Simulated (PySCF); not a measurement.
Relativistic effects on the NMR shieldings of trans-Mo(NH3)2(CO)4 ([NH3]->[Mo](<-[NH3])(<-[C-]#[O+])(<-[C-]#[O+])(<-[C-]#[O+])<-[C-]#[O+], C₄H₆MoN₂O₄)

Bonds: Mo1-N2, Mo1-N6, Mo1-C10, Mo1-C12, Mo1-C14, Mo1-C16, C10-O11, C12-O13, C14-O15, C16-O17. N2 carries H3, H4, H5; N6 carries H7, H8, H9.

[PySCF 2.14.0: GIAO shieldings; PBE0/pcSseg-1 (x2c-TZVPall-2c with s functions decontracted on Mo), gas phase, Gaussian nuclear model, structure from PBE0-D3(BJ)/def2-SVP]

Equivalent atoms are averaged.

Isotropic shieldings, scalar-relativistic X2C:
```json
{"atoms": "Mo1", "σ (ppm)": "76"}
{"atoms": "O11/O13/O15/O17", "σ (ppm)": "-83.1"}
{"atoms": "N2/N6", "σ (ppm)": "286.6"}
{"atoms": "C10/C12/C14/C16", "σ (ppm)": "-37.9"}
{"atoms": "H3/H4/H5/H7/H8/H9", "σ (ppm)": "30.74"}
```

Q: What does spin–orbit coupling add to each value?

A: 
```tsv
atoms	place against the nearest atom past Zn	spin change	σ, full (ppm)
Mo1	itself	+443	518
O11/O13/O15/O17	2 bonds away	+0.8	-82.3
N2/N6	bonded	+15.2	301.8
C10/C12/C14/C16	bonded	+2.4	-35.4
H3/H4/H5/H7/H8/H9	2 bonds away	-0.09	30.65
```

Spin change: spin–orbit X2C less spin-free X2C; at a heavy nucleus it also holds the spin-dependent field terms, which shield all compounds of the element alike (a few ppm at F already). Among H and C the largest spin change is at C10/C12/C14/C16 (bonded): shielded by 2.4 ppm, so its chemical shift falls against a spin-free estimate.

Q: How much does spin–orbit coupling lower the total energy, and what happens to the HOMO–LUMO gap?

A: With screened-nuclear spin–orbit coupling the energy falls by 7.2 eV, nearly all of it in the cores of the heavy atoms; the gap goes from 3.55 to 3.52 eV.

Cost: of two timed runs behind this (inputs of 17 atoms), the shorter needed 3.2 min of wall time and the longer 10 min, on one thread of Intel Xeon Platinum 8259CL. The hosts were shared with other jobs.
